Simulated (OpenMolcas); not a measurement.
Ag2+ with 5 ligands (cyanide (C-bound)) in trigonal bipyramidal coordination (D3h). The axial distance is 0.97 times the equatorial one, R.

| Quantity | Value |
| --- | --- |
| Program | OpenMolcas |
| Method | CASSCF |
| Basis | ANO-RCC-VDZP [6s5p3d1f] |
| Scalar Hamiltonian | DKH2, point nucleus |
| Active space | 9 electrons in 5 orbitals (4d) |
| State averaging | 2S+1 = 2 even, 5 roots |
| Spin-orbit coupling | state interaction with AMFI integrals over the reference wave functions |

All ligands move together. At R = 2.25 Å the first state of the same spin is 18485 cm-1, and at R = 2.33 Å it is 15184 cm-1.

A third run gives 20959 cm-1. What distance was it run at?

With a power law R^-n the two known points give n = -ln(15184 / 18485) / ln(2.33 / 2.25) = 5.63. Then R = 2.25 × (18485 / 20959)^(1/5.63) = 2.200 Å. The run was at 2.2 Å, so the estimate is off by 0 Å.

With metal d orbitals alone the field can be off either way by tens of per cent. Ligand-to-metal charge-transfer states are missing. No π* orbital is active, which lowers the field, and the bond length is a model value, so 10Dq can be off either way by tens of per cent, and charge-transfer states below the high d-d states are missing. The least metal-like active orbital is 69 % on the metal (Löwdin) and no ligand orbital is active, so the numbers are rough (holds for R = 2.2). The least metal-like active orbital is 71 % on the metal (Löwdin) and no ligand orbital is active, so the numbers are rough (holds for R = 2.25). The least metal-like active orbital is 74 % on the metal (Löwdin) and no ligand orbital is active, so the numbers are rough (holds for R = 2.33). No measured value stands beside these numbers; the geometry was imposed, not optimised, and the real ion may take another.

Cost: 3 timed runs behind this (inputs of 11 atoms) needed 51 to 59 s of wall time each, on one thread of Arm Neoverse V1. Launch command: `OMP_NUM_THREADS=1 MOLCAS_MEM=2457 MOLCAS_PROJECT=a pymolcas a.inp > a.log`. The hosts were shared with other jobs.
